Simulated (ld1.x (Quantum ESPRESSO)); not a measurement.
# Os (Z = 76): RRKJ pseudisation with PBE, scalar-relativistic reference atom.

ld1.x (Quantum ESPRESSO) 7.5 was run on this input:

```
&input
   title='Os', zed=76., rel=1, dft='PBE', iswitch=3,
   config='[Xe] 4f14 5d6 6s2 6p0',
   nld=3, rlderiv=3.50, eminld=-2.0, emaxld=5.0, deld=0.02
 /
 &inputp
   pseudotype=2, tm=.false., rho0=0.01, lloc=0,
   nlcc=.true., new_core_ps=.true., rcore=1.35,
   file_pseudopw='Os.UPF', file_wfcaegen='ae.wfc', file_wfcncgen='nc.wfc', file_beta='beta', file_chi='chi'
 /
3
6P  2  1   0.00   0.00  3.20  3.20  0.0
5D  3  2   6.00   0.00  1.55  1.55  0.0
6S  1  0   2.00   0.00  2.65  2.65  0.0
 &test
   configts(1)='5d6 6s2 6p0'
 /
```

Command:

```bash
ld1.x < Os.in > Os.out
```

Output (shortened: banner, matrices, multipoles, cross overlaps and the repeated all-electron block are left out):

```
[... start of the log left out ...]
     s(2P/2P) =  1.000000  <r> =   0.0673  <r2> =    0.0055  r(max) =   0.0520
     s(3S/3S) =  1.000000  <r> =   0.1939  <r2> =    0.0430  r(max) =   0.1794
     s(3P/3P) =  1.000000  <r> =   0.1945  <r2> =    0.0439  r(max) =   0.1772
     s(4S/4S) =  1.000000  <r> =   0.4318  <r2> =    0.2104  r(max) =   0.4042
     s(4P/4P) =  1.000000  <r> =   0.4594  <r2> =    0.2400  r(max) =   0.4250
     s(3D/3D) =  1.000000  <r> =   0.1762  <r2> =    0.0364  r(max) =   0.1450
     s(5S/5S) =  1.000000  <r> =   1.0059  <r2> =    1.1360  r(max) =   0.9110
     s(5P/5P) =  1.000000  <r> =   1.1696  <r2> =    1.5498  r(max) =   1.0323
     s(4D/4D) =  1.000000  <r> =   0.4890  <r2> =    0.2767  r(max) =   0.4357
     s(4F/4F) =  1.000000  <r> =   0.5565  <r2> =    0.3822  r(max) =   0.4042
     s(5D/5D) =  1.000000  <r> =   1.8168  <r2> =    3.9997  r(max) =   1.3590
     s(6S/6S) =  1.000000  <r> =   2.9803  <r2> =   10.1824  r(max) =   2.4763
     s(6P/6P) =  1.000000  <r> =   4.6965  <r2> =   26.2011  r(max) =   3.5582

     ------------------------ End of All-electron run ------------------------

     --------------------- Generating NC pseudopotential ---------------------

      Generating local pot.: lloc=0, matching radius rcloc =   2.6500

      Computing core charge for nlcc:

       r > 1.36 : true rho core
      Core charge pseudized with two Bessel functions
      Integrated core pseudo-charge :  16.78

      Wfc   6P  rcut= 3.220  Estimated cut-off energy=       16.63 Ry
     l=   1 Node at 0.49374636
      This function has    1 nodes for 0 < r <    3.220

 %%%%%%%%%%%%%%%%%%%%%%%%%%%%%%%%%%%%%%%%%%%%%%%%%%%%%%%%%%%%%%%%%%%%%%%%%%%%%%
     Error in routine compute_phi (1):
     phi has nodes before r_c
 %%%%%%%%%%%%%%%%%%%%%%%%%%%%%%%%%%%%%%%%%%%%%%%%%%%%%%%%%%%%%%%%%%%%%%%%%%%%%%

     stopping ...
```

The run stopped because the RRKJ expansion in Bessel functions gave a pseudo-wave with a node inside its radius.

The run took about 0.11 s on one core of a shared server CPU.
